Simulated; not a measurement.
Reactions of C2H10AlNSi, SMILES `C[SiH](C)[NH][AlH2]`.

Computed with an electronic-structure code on PBE0-D4/def2-TZVP structures; ΔE is electronic, products minus reactants. CCSD(T)/CBS is the MP2 limit (def2-TZVPP, def2-QZVPP) plus CCSD(T) − MP2 in def2-TZVPP, frozen cores. This one scheme is used for every species, atoms too. DFT in def2-TZVPP. B3LYP here is the variant with VWN-RPA as its local correlation; programs differ in this. No spin–orbit coupling; open shells (•) take unrestricted orbitals. Spin–orbit coupling would lower the free atoms: a little for Al, C, Si. One conformer a species, not always the lowest.

```json
{"reaction": "`C[SiH](C)[NH][AlH2]` + `BO` → `BO[SiH](C)C` + `[NH2][AlH2]`", "CCSD(T)/CBS(def2) (kcal/mol)": "-8.4"}
{"reaction": "`C[SiH](C)[NH][AlH2]` + `BN[SiH2]C` → `BN([SiH2]C)[SiH](C)C` + `[NH2][AlH2]`", "CCSD(T)/CBS(def2) (kcal/mol)": "1.3"}
{"reaction": "`C[SiH](C)[NH][AlH2]` → `C[SiH](N)[CH2][AlH2]`", "CCSD(T)/CBS(def2) (kcal/mol)": "23.7"}
{"reaction": "`C[SiH](C)[NH][AlH2]` → `C[SiH2][N](C)[AlH2]`", "CCSD(T)/CBS(def2) (kcal/mol)": "22.2"}
{"reaction": "`C[SiH](C)[NH][AlH2]` → `[CH2]` (triplet) + `C[SiH2][NH][AlH2]`", "CCSD(T)/CBS(def2) (kcal/mol)": "115.1"}
{"reaction": "`C[SiH](C)[NH][AlH2]` → Al• + 2 C• + 10 H• + N• + Si•", "CCSD(T)/CBS(def2) (kcal/mol)": "?"}
{"reaction": "`C[SiH](C)[NH][AlH2]` + HCl → `C[SiH](Cl)[NH][AlH2]` + CH₄", "CCSD(T)/CBS(def2) (kcal/mol)": "-28.7"}
{"reaction": "`C[SiH](C)[NH][AlH2]` + silanol → `C[SiH](C)O[SiH3]` + `[NH2][AlH2]`", "CCSD(T)/CBS(def2) (kcal/mol)": "-14.0"}
{"reaction": "`C[SiH](C)[NH][AlH2]` + `C#C[SiH](O)F` → `C#C[SiH](F)OC` + `C[SiH2][NH][AlH2]`", "CCSD(T)/CBS(def2) (kcal/mol)": "?"}
{"reaction": "`C[SiH](C)[NH][AlH2]` + `P[SiH2]Cl` → `[AlH2][SiH2]Cl` + `C[SiH](C)NP`", "CCSD(T)/CBS(def2) (kcal/mol)": "?"}
```

(1) Fill in the missing values. (Estimate.)

Largest T1 diagnostic: 0.018, for Al•.

## Answers

(1) The calculation gave: `C[SiH](C)[NH][AlH2]` → Al• + 2 C• + 10 H• + N• + Si•: +1257.4 kcal/mol; `C[SiH](C)[NH][AlH2]` + `C#C[SiH](O)F` → `C#C[SiH](F)OC` + `C[SiH2][NH][AlH2]`: +24.2 kcal/mol; `C[SiH](C)[NH][AlH2]` + `P[SiH2]Cl` → `[AlH2][SiH2]Cl` + `C[SiH](C)NP`: +35.4 kcal/mol.

Wall-clock times of runs on species here (2 to 21 atoms): PBE0-D4/def2-TZVPP single point (20 runs), 0.2 to 12 s each on 2 to 4 threads, plus one NVIDIA H100 GPU for 3 of the runs; MP2/def2-QZVPP single point (14 runs), 4.3 to 49 s each on 2 to 4 threads, plus one NVIDIA H100 GPU for 3 of the runs; CCSD(T)/def2-TZVPP single point (20 runs), 0.25 s to 19 min each on 2 to 4 threads, plus one NVIDIA H100 GPU for 4 of the runs; PBE0-D4/def2-TZVP vibrational analysis (12 runs), 1.5 s to 5 min each on 2 to 4 threads. They ran on various AMD EPYC and Arm Neoverse processors (where recorded). Some hosts and some GPUs were shared, and the program was a development build.
